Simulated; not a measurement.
**Nudged elastic band run: InSi24H11**

input.yaml

```yaml
crystal:
  lattice:
    - [11.518769, 0.0, 0.0]
    - [3.83959, 6.650365, 0.0]
    - [0.0, 0.0, 19.868765]
  atoms:
    - { symbol: H, position: [0.1111111, 0.1666667, 0.0503303] }
    - { symbol: H, position: [0.4444444, 0.1666667, 0.0503303] }
    - { symbol: H, position: [0.7777778, 0.1666667, 0.0503303] }
    - { symbol: H, position: [0.1111111, 0.6666667, 0.0503303] }
    - { symbol: H, position: [0.4444444, 0.6666667, 0.0503303] }
    - { symbol: H, position: [0.7777778, 0.6666667, 0.0503303] }
    - { symbol: Si, position: [0.1111111, 0.1666667, 0.1258256] }
    - { symbol: Si, position: [0.4444444, 0.1666667, 0.1258256] }
    - { symbol: Si, position: [0.7777778, 0.1666667, 0.1258256] }
    - { symbol: Si, position: [0.1111111, 0.6666667, 0.1258256] }
    - { symbol: Si, position: [0.4444444, 0.6666667, 0.1258256] }
    - { symbol: Si, position: [0.7777778, 0.6666667, 0.1258256] }
    - { symbol: Si, position: [-0.11130333, 0.33340067, 0.16430111] }
    - { symbol: Si, position: [0.22208311, 0.33353699, 0.16353523] }
    - { symbol: Si, position: [0.55533742, 0.33357714, 0.16399069] }
    - { symbol: Si, position: [-0.1113008, 0.83371805, 0.16444242] }
    - { symbol: Si, position: [0.22222003, 0.83337114, 0.16238468] }
    - { symbol: Si, position: [0.55539729, 0.83339062, 0.16385395] }
    - { symbol: Si, position: [-0.10856364, 0.32595578, 0.28249228] }
    - { symbol: Si, position: [0.22094838, 0.33372181, 0.2815293] }
    - { symbol: Si, position: [0.5556958, 0.33233017, 0.28226326] }
    - { symbol: Si, position: [-0.10930678, 0.83500127, 0.28270622] }
    - { symbol: Si, position: [0.21657505, 0.83711963, 0.27928965] }
    - { symbol: Si, position: [0.55636447, 0.8307556, 0.282059] }
    - { symbol: Si, position: [0.00011157, -0.00123472, 0.32662751] }
    - { symbol: Si, position: [0.33169348, -0.00157928, 0.3176199] }
    - { symbol: Si, position: [0.66719942, -0.00154108, 0.31993437] }
    - { symbol: Si, position: [-0.00155074, 0.50012798, 0.31931337] }
    - { symbol: Si, position: [0.33125636, 0.50346248, 0.31784337] }
    - { symbol: Si, position: [0.66822032, 0.49719509, 0.31986729] }
    - { symbol: H, position: [0.32680266, -0.00088312, 0.39350776] }
    - { symbol: H, position: [0.66623255, -0.00107693, 0.3952269] }
    - { symbol: H, position: [0.00212952, 0.49678585, 0.39482191] }
    - { symbol: H, position: [0.32691093, 0.50851636, 0.39368345] }
    - { symbol: H, position: [0.66717335, 0.49745519, 0.39516936] }
    - { symbol: In, position: [0.12674345, 0.90792619, 0.45150307] }
basis:
  ecutwfc: 500.0
kpoints:
  mp_grid: { grid: [1, 2, 1] }
hamiltonian:
  xc: r2scan
  dispersion: d3bj
  pseudopotentials: { kind: paw, paw: { folder: soft_1 } }
scf:
  occupations: { method: gaussian, width: 0.05 }
  lower_state_search: "off"
neb:
  images: 5
  f_tol: 0.05
  initial_path: linear
  max_iterations: 10
  spring: 1.0
  constraints: [{ sites: [0, 1, 2, 3, 4, 5, 6, 7, 8, 9, 10, 11] }]
  final_atoms:
    - { symbol: H, position: [0.11111112, 0.16666666, 0.05033025] }
    - { symbol: H, position: [0.44444446, 0.16666666, 0.05033025] }
    - { symbol: H, position: [0.77777781, 0.16666666, 0.05033025] }
    - { symbol: H, position: [0.11111112, 0.66666663, 0.05033025] }
    - { symbol: H, position: [0.44444446, 0.66666663, 0.05033025] }
    - { symbol: H, position: [0.77777781, 0.66666663, 0.05033025] }
    - { symbol: Si, position: [0.11111112, 0.16666666, 0.12582564] }
    - { symbol: Si, position: [0.44444446, 0.16666666, 0.12582564] }
    - { symbol: Si, position: [0.77777781, 0.16666666, 0.12582564] }
    - { symbol: Si, position: [0.11111112, 0.66666663, 0.12582564] }
    - { symbol: Si, position: [0.44444446, 0.66666663, 0.12582564] }
    - { symbol: Si, position: [0.77777781, 0.66666663, 0.12582564] }
    - { symbol: Si, position: [-0.11145436, 0.33368681, 0.16461502] }
    - { symbol: Si, position: [0.22244382, 0.33327776, 0.16262563] }
    - { symbol: Si, position: [0.55544812, 0.33366725, 0.16249245] }
    - { symbol: Si, position: [-0.11147872, 0.83364758, 0.16477588] }
    - { symbol: Si, position: [0.22156357, 0.83389764, 0.16552326] }
    - { symbol: Si, position: [0.55584458, 0.83279001, 0.16278695] }
    - { symbol: Si, position: [-0.10316066, 0.3121651, 0.28317854] }
    - { symbol: Si, position: [0.227283, 0.32897295, 0.28001138] }
    - { symbol: Si, position: [0.5522039, 0.33544371, 0.2798903] }
    - { symbol: Si, position: [-0.10536789, 0.84077148, 0.28346892] }
    - { symbol: Si, position: [0.2105076, 0.8420137, 0.28424881] }
    - { symbol: Si, position: [0.55448597, 0.83195328, 0.28056974] }
    - { symbol: Si, position: [-0.00075972, -0.00099702, 0.33942778] }
    - { symbol: Si, position: [0.33170454, -0.0028999, 0.31910286] }
    - { symbol: Si, position: [0.66713841, 0.00024213, 0.31568207] }
    - { symbol: Si, position: [0.00264276, 0.49685464, 0.31345045] }
    - { symbol: Si, position: [0.33093563, 0.50532945, 0.31919034] }
    - { symbol: Si, position: [0.66931419, 0.4947278, 0.3152891] }
    - { symbol: H, position: [0.3356758, 0.00260328, 0.39435398] }
    - { symbol: H, position: [0.65978429, 0.01008267, 0.39184568] }
    - { symbol: H, position: [0.02039965, 0.48356596, 0.38972113] }
    - { symbol: H, position: [0.33553607, 0.49247143, 0.39438027] }
    - { symbol: H, position: [0.66079497, 0.49370558, 0.39145408] }
    - { symbol: In, position: [0.80213959, 0.64169964, 0.43709701] }
  order_check: false
```

Run as:

```bash
$ dft run input.yaml --threads 4 --pin off --max-ram 10240MiB --backend cpu --events-out ev --progress --plain --runs-dir out
```

Output, in part (warnings, iteration lines):

```
NEB end point (image 0): max|allowed force component| = 8.335e-3 eV/Å (the criterion of neb.relax_end_points is 1.000e-2)
NEB end point (image 6): max|allowed force component| = 1.787e-2 eV/Å (the criterion of neb.relax_end_points is 1.000e-2)
NEB iter   1: max|band force component| = 2.875e0 eV/Å  barrier→ = 1.8690 eV  barrier← = 1.0154 eV  Δτ_max = 0.2000 Å  (77 SCF iters)
NEB iter   2: max|band force component| = 7.142e-1 eV/Å  barrier→ = 1.1345 eV  barrier← = 0.2808 eV  Δτ_max = 0.1990 Å  (45 SCF iters)
NEB iter   3: max|band force component| = 4.801e-1 eV/Å  barrier→ = 1.0684 eV  barrier← = 0.2147 eV  CI = image 3  Δτ_max = 0.1992 Å  (45 SCF iters)
NEB iter   4: max|band force component| = 2.763e-1 eV/Å  barrier→ = 1.0604 eV  barrier← = 0.2068 eV  CI = image 3  Δτ_max = 0.1667 Å  (43 SCF iters)
NEB iter   5: max|band force component| = 2.068e-1 eV/Å  barrier→ = 1.0596 eV  barrier← = 0.2059 eV  CI = image 3  Δτ_max = 0.0571 Å  (48 SCF iters)
NEB iter   6: max|band force component| = 6.050e-2 eV/Å  barrier→ = 1.0594 eV  barrier← = 0.2057 eV  CI = image 3  Δτ_max = 0.0364 Å  (37 SCF iters)
NEB iter   7: max|band force component| = 2.863e-2 eV/Å  barrier→ = 1.0593 eV  barrier← = 0.2056 eV  CI = image 3  Δτ_max = 0.0000 Å  (36 SCF iters)
```

It converged. The profile has 2 maxima (images 3, 5) with wells between them (image 4): this band takes more than one step, which may be the mechanism or a detour left from its start path. The order of the point at the top wasn't checked. Limits of this set-up: coarse k mesh, thin slab, slab without dipole correction, a typed lattice constant that wasn't relaxed here.

Final band (atoms are numbered from 1 in the order of the input):

```tsv
image	path coordinate (Å)	energy (eV)	Si25–In36 (Å)
0	0.00	0.00	2.78
1	1.36	0.34	3.25
2	2.72	0.92	4.34
3	4.08	1.06	5.41
4	5.35	0.90	6.18
5	6.62	1.03	5.36
6	7.89	0.85	4.70
```

Run time: 27 min on 4 threads of Arm Neoverse V2 (shared host), peak memory 5.6 GiB.
